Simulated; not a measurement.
System: technetium atom, Tc, net charge 0, sextet state.

Property: ionisation energy (to the septet state of charge +1; each state is the SCF solution reached for its spin), in eV. Conventions: valence correlation only, UHF/UKS for unpaired electrons, spin-orbit terms neglected. The frozen core is the preceding noble-gas configuration, with the filled d and f shells of earlier blocks. Elements after Kr use the def2 effective core potentials (scalar-relativistic). CBS marks a two-point X^-3 extrapolation of the correlation energy; Hartree-Fock from the larger set.

| level | program | ionisation energy (eV) | minus last row |
|---|---|---|---|
| HF/def2-SVPD | unnamed code | 5.54 | -1.46 |
| r2SCAN/def2-TZVPD | unnamed code | 6.69 | -0.31 |
| B3LYP/def2-TZVPD | unnamed code | 7.27 | 0.27 |
| BHLYP/def2-TZVPD | unnamed code | 7.02 | 0.02 |
| CAM-B3LYP/def2-TZVPD | unnamed code | 7.22 | 0.22 |
| wB97M-V/def2-TZVPD | unnamed code | 7.17 | 0.17 |
| MP2/def2-SVPD | unnamed code | 6.47 | -0.53 |
| MP2/def2-TZVPPD | unnamed code | 6.66 | -0.34 |
| MP2/def2-QZVPPD | unnamed code | 6.75 | -0.25 |
| RI-MP2/def2-TZVPPD | unnamed code | 6.66 | -0.34 |
| RI-MP2/def2-QZVPPD | unnamed code | 6.75 | -0.25 |
| CCSD/def2-TZVPPD | unnamed code | 6.79 | -0.21 |
| CCSD/def2-QZVPPD | unnamed code | 6.84 | -0.16 |
| CCSD/CBS(def2-TZVPPD,def2-QZVPPD) | unnamed code | 6.88 | -0.12 |
| CCSD(T)/CBS(def2-TZVPPD,def2-QZVPPD) | unnamed code | 7.00 | 0.00 |

The program is a quantum-chemistry and plane-wave code.
